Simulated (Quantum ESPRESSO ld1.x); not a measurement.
Values are calculated unless marked as measured or tabulated.
The americium ion Am74+, configuration [Ar] 3d3. Level of theory: scalar-relativistic Kohn-Sham, LDA (Slater exchange, VWN5 correlation), spin-polarised, spherical densities, point nucleus; open shells are filled with parallel spins first (ld1.x of Quantum ESPRESSO 7.5).

Unscreened Slater integrals over Kohn-Sham orbitals (hartree). They are taken over the spin-up orbitals.

integral     value
F0(3d,3d)   7.3344
F2(3d,3d)   3.7972
F4(3d,3d)   2.4581
F0(3d,3p)   6.8265
F2(3d,3p)   3.2707
G1(3d,3p)   3.4734
G3(3d,3p)   2.3333
F0(3d,3s)   6.9084
G2(3d,3s)   2.8659
F0(3d,2p)   9.2681
F2(3d,2p)   2.8214
G1(3d,2p)   2.6749
G3(3d,2p)   1.5395
F0(3p,3p)   6.5439
F2(3p,3p)   3.2503
F0(3p,3s)   6.5967
G1(3p,3s)   4.2940
F0(3p,2p)   8.6892
F2(3p,2p)   2.2336
G0(3p,2p)  0.90956
G2(3p,2p)   1.0034
F0(3s,3s)   6.6667
F0(3s,2p)   8.6957
G1(3s,2p)  0.92657
F0(2p,2p)   17.899
F2(2p,2p)   8.3938

Derived for the open shells (J is the average intra-shell exchange parameter used in DFT+U). 3d: Racah B = F2/49 - 5 F4/441 = 0.04962 hartree, C = 35 F4/441 = 0.1951 hartree, C/B = 3.93, F4/F2 = 0.647, J = (F2 + F4)/14 = 0.4468 hartree.

Cost: the calculation behind this took 0.76 s (wall time) on one thread (processor not recorded).
